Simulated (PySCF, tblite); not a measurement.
Compound: C7H8N2.
Geometry (GFN2-xTB, Å), atoms numbered from 1 in this order:
```
atom  x, y, z in Å
C1    -1.3426   -1.8401    0.4710
C2    -0.4767   -1.1337   -0.2298
C3     0.1642    0.1612    0.2309
C4    -0.5565    0.7397    1.3486
N5    -1.1149    1.2179    2.2236
C6     0.1812    1.1937   -0.8763
C7    -0.8745    1.4541   -1.6228
C8     1.5512   -0.1958    0.7277
N9     2.5706    0.2397    0.1496
H10   -1.6876   -1.5271    1.4432
H11   -1.7514   -2.7605    0.0902
H12   -0.1375   -1.4540   -1.2051
H13    1.1233    1.7043   -1.0035
H14   -1.8132    0.9401   -1.4872
H15   -0.8445    2.1969   -2.4009
H16    1.5381   -0.8657    1.5985
H17    3.4638   -0.0586    0.5322
```

Computed, not measured: PBE0/pcSseg-1 in PySCF (dipole) on a GFN2-xTB geometry, gas phase.

Masses are those of the commonest isotopes; rigid-rotor values at the optimised geometry. The values belong to one conformer with, in the numbering `[H]/[N:9]=[CH:8]/[C:3]([CH:2]=[CH2:1])([C:4]#[N:5])[CH:6]=[CH2:7]`, C1–C2–C3–C4 -17°, C2–C3–C6–C7 47°, C2–C3–C8–N9 116°.

**Question.** What are A, B and C (cm⁻¹)?

**Answer.** Ia = 289.94, Ib = 338.16, Ic = 365.44 u·Å²; 505379 MHz·u·Å²/I gives 1743, 1495 and 1383 MHz, that is A = 0.05814, B = 0.04985, C = 0.04613 cm⁻¹.

**Question.** Classify the top.

**Answer.** An asymmetric top; Ray's κ = -0.380.

**Question.** What does the inertial defect say?

**Answer.** Not planar: Δ = Ic − Ia − Ib = -262.65 u·Å². For a rigid frame Δ = −2 Σ m c², so Σ m c² = 131.33 u·Å² lies off the ab plane: 11.41 from hydrogen and 119.92 from heavier atoms. The atom farthest from that plane is 2.37 Å away.

**Question.** Give the other two planar moments, Paa and Pbb, and the rms extents of the mass along the axes.

**Answer.** Paa = Σ m a² = (Ib + Ic − Ia)/2 = 206.83 and Pbb = Σ m b² = (Ia + Ic − Ib)/2 = 158.61 u·Å². With the mass M = 120.07 u, the rms extents √(P/M) along a, b and c are 1.31, 1.15, 1.05 Å.

**Question.** List the rotational levels J(Ka,Kc) to J = 2 (MHz).

**Answer.** Above 0(0,0):
J = 1: 1(0,1) 2877, 1(1,1) 3126, 1(1,0) 3238
J = 2: 2(0,2) 8602, 2(1,2) 8769, 2(1,1) 9104, 2(2,1) 9850, 2(2,0) 9880
Those of J = 1 are B + C, A + C and A + B.

**Question.** Which lines would a microwave search look for?

**Answer.** The dipole components are |μa| = 1.30 D, |μb| = 0.98 D, |μc| = 3.08 D. The squared components, which scale the intensities, stand as 0.18 : 0.10 : 1.00 (a : b : c). Some lines, for components of 0.1 D or more:

```csv
type,branch,"J(Ka,Kc)",MHz,lower level (cm⁻¹)
b,Q,"1(1,0) ← 1(0,1)",360,0.096
b,Q,"2(1,1) ← 2(0,2)",502,0.287
c,Q,"3(2,2) ← 3(1,2)",600,0.596
b,Q,"2(2,0) ← 2(1,1)",776,0.304
b,Q,"2(2,1) ← 2(1,2)",1080,0.293
b,Q,"3(2,2) ← 3(1,3)",1265,0.574
c,Q,"3(3,1) ← 3(2,1)",1401,0.621
b,R,"1(1,1) ← 0(0,0)",3126,0.000
c,R,"1(1,0) ← 0(0,0)",3238,0.000
a,R,"2(1,2) ← 1(1,1)",5643,0.104
a,R,"2(0,2) ← 1(0,1)",5725,0.096
b,R,"2(2,0) ← 1(1,1)",6754,0.104
b,R,"3(0,3) ← 2(1,2)",8358,0.293
a,R,"3(0,3) ← 2(0,2)",8524,0.287
b,R,"3(1,3) ← 2(0,2)",8615,0.287
a,R,"3(2,2) ← 2(2,1)",8632,0.329
a,R,"3(2,1) ← 2(2,0)",8740,0.330
a,R,"3(1,2) ← 2(1,1)",8778,0.304
c,R,"3(3,0) ← 2(2,0)",10146,0.330
c,R,"3(3,1) ← 2(2,1)",10171,0.329
b,R,"3(3,0) ← 2(2,1)",10176,0.329
```

**Question.** Estimate the classical rotational partition function at 50 K, 100 K and 200 K.

**Answer.** Point group C1, symmetry number σ = 1; q = (√π/σ)·√((kT/h)³/(ABC)), k/h = 20836.6 MHz/K: 31400 at 50 K, 88800 at 100 K, 251000 at 200 K.

Its GFN2-xTB frequencies are all real (lowest 30 cm⁻¹). These are rigid-rotor constants of the computed structure; measured ground-state constants (B0) also hold zero-point vibration. Quadrupole hyperfine structure (14N) is left out.

Hardware: x86-64 server, one thread, shared host. Cost: 18 s. This is the PBE0/pcSseg-1 job that gave the dipole, with the shieldings it also computed.
